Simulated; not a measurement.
Values are calculated unless marked as measured or tabulated.
All-electron atom: Fr+ in [Rn]. Level of theory: scalar-relativistic Kohn-Sham, PBE, spin-polarised, spherical densities, point nucleus (a radial shooting solver on a logarithmic mesh with Libxc functionals).

Local quantities along the radius. ELF = 1/(1 + alpha^2) is the electron localisation function; alpha = (tau - tau_W)/tau_unif compares the Pauli kinetic energy density with that of the uniform gas (summed over spins); s = |grad rho|/(2 (3 pi^2)^(1/3) rho^(4/3)) is the reduced gradient; r v_xc is r times the local exchange-correlation potential of spin up (hartree bohr). tau is taken from the large components.

r (bohr)     ELF    alpha       s    r v_xc
0.0006781  1.000  0.01915   1.156   -0.1377
0.0009338  1.000  0.02102  0.9654   -0.1536
0.001296   0.999  0.02396  0.8243   -0.1774
0.001785   0.999  0.02847  0.7288   -0.2094
0.002458   0.999  0.03585  0.6673   -0.2505
0.003385   0.998  0.04871  0.6355   -0.3000
0.0047     0.995  0.07392  0.6316   -0.3574
0.006472   0.984   0.1261  0.6550   -0.4149
0.008913   0.941   0.2493  0.7010   -0.4664
0.01227    0.763   0.5569  0.7397   -0.5039
0.01704    0.424    1.167  0.6607   -0.5285
0.02346    0.352    1.357  0.4057   -0.5782
0.03231    0.594   0.8263  0.2803   -0.7273
0.0445     0.743   0.5877  0.3686   -0.8642
0.06177    0.549   0.9066  0.4764   -0.9015
0.08507    0.356    1.345  0.2995   -0.9270
0.1172     0.641   0.7485  0.2312    -1.163
0.1613     0.630   0.7659  0.4375    -1.226
0.224      0.297    1.538  0.2944    -1.127
0.3084     0.662   0.7149  0.2019    -1.445
0.4247     0.625   0.7741  0.4795    -1.438
0.5849     0.315    1.474  0.4657    -1.198
0.812      0.642   0.7461  0.3860    -1.321
1.118      0.500   0.9996  0.6359    -1.195
1.54       0.391    1.247  0.5864    -1.058
2.121      0.722   0.6207  0.7013    -1.058
2.944      0.680   0.6854   1.375   -0.8301
4.054      0.243    1.766   3.224   -0.5534
5.583      0.012    9.112   10.42   -0.3305
7.689      0.000    119.4   52.91  -0.09602

On this mesh the ELF has minima near r = 0.020, 0.085, 0.22, 0.58, 1.3 bohr, which separate the shells, and maxima near 0.044 (0.74), 0.14 (0.71), 0.36 (0.72), 0.81 (0.64), 2.5 (0.76).

Self-consistent cycle (total energy in hartree, residual of the potential): 1: -24250.06740, 1e+01; 2: -24257.55815, 7e+00; 3: -24258.65075, 1e+00; 4: -24258.43540, 2e-01; 5: -24258.44351, 4e-02; 6: -24258.45197, 1e-02; 7: -24258.45208, 4e-03; 8: -24258.45207, 6e-04; 9: -24258.45207, 1e-05; 10: -24258.45207, 9e-06; 11: -24258.45207, 2e-06; 12: -24258.45207, 5e-08; 13: -24258.45207, 4e-09.

The calculation behind this took 0.39 s of wall time on one thread (processor not recorded).
